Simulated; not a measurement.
Reactions of C2H9AlSSi (`C[SiH2]C[S][AlH2]`).

Calculated with an electronic-structure code (gas phase, PBE0-D4/def2-TZVP geometries, no zero-point term in ΔE). CCSD(T)/CBS is the MP2 limit (def2-TZVPP, def2-QZVPP) plus CCSD(T) − MP2 in def2-TZVPP, frozen cores. This one scheme is used for every species, atoms too. Functionals use def2-TZVPP. No spin–orbit coupling; open shells (•) take unrestricted orbitals. Spin–orbit coupling would lower the free atoms: a little for Al, C, S, Si. For Se outer-core shells are correlated without core-valence functions, so the limit isn't a true one: a few kJ/mol of doubt a bond, and 10 to 20 or more in all where bonds break to atoms. Scalar relativity is left out up to krypton. Each species was taken in one conformer, which may not be the lowest.

```
                                                                         reaction  MP2/CBS(def2) (eV)  ωB97X-V (eV)
                                    `C[SiH2]C[S][AlH2]` → `C[SiH2][CH2][AlH][SH]`               -1.11         -1.11
                        `C[SiH2]C[S][AlH2]` + `CBS` → `CBS[SiH2]C` + `C[S][AlH2]`               -0.92         -0.91
                       `C[SiH2]C[S][AlH2]` + `FBS` → `F[BH][AlH2]` + `C[SiH2]CSS`                2.64          2.44
                      `C[SiH2]C[S][AlH2]` + `C#CC` → `CC#C[SiH2]C` + `C[S][AlH2]`               -0.74         -0.77
                                    `C[SiH2]C[S][AlH2]` → `C[S][AlH2]` + `C[SiH]`                2.36          2.20
    `C[SiH2]C[S][AlH2]` + `CC[SiH2][SeH]` → `C[SiH2][SiH2][SeH]` + `CCC[S][AlH2]`                0.06         -0.07
                               `C[SiH2]C[S][AlH2]` → Al• + 2 C• + 9 H• + S• + Si•               48.40         48.40
`C[SiH2]C[S][AlH2]` + `C[SiH](S)O[SiH3]` → `C[SiH]([AlH2])O[SiH3]` + `C[SiH2]CSS`                2.29          2.06
                        `C[SiH2]C[S][AlH2]` + `OCO` → `C[SiH2]OCO` + `C[S][AlH2]`               -1.21         -1.28
                                      `C[SiH2]C[S][AlH2]` → `[CH3][AlH][SiH](C)S`               -0.22         -0.32
```

(1) Give the CCSD(T)/CBS values in the same order. (Estimate.)

Largest T1 diagnostic: 0.018, for Al•.

## Answers

(1) Computed: -1.13, -0.91, 2.50, -0.76, 2.12, -0.04, 48.19, 2.12, -1.25, -0.31 eV.

Wall times of runs on species here (5 to 14 atoms): PBE0-D4/def2-TZVPP single point (19 runs), 0.65 to 6.5 s each on 2 to 4 threads; PBE0-D4/def2-TZVP relaxation (19 runs), 3.8 s to 6.5 min each on 2 to 4 threads; PBE0-D4/def2-TZVP vibrational analysis (7 runs), 15 s to 4.5 min each on 2 to 4 threads; CCSD(T)/def2-TZVPP single point (19 runs), 3.2 s to 18 min each on 2 to 4 threads, plus one NVIDIA H100 GPU for one of the runs. They ran on various AMD EPYC and Arm Neoverse processors (where recorded). Some hosts and some GPUs were shared with other jobs. The program was a development build.
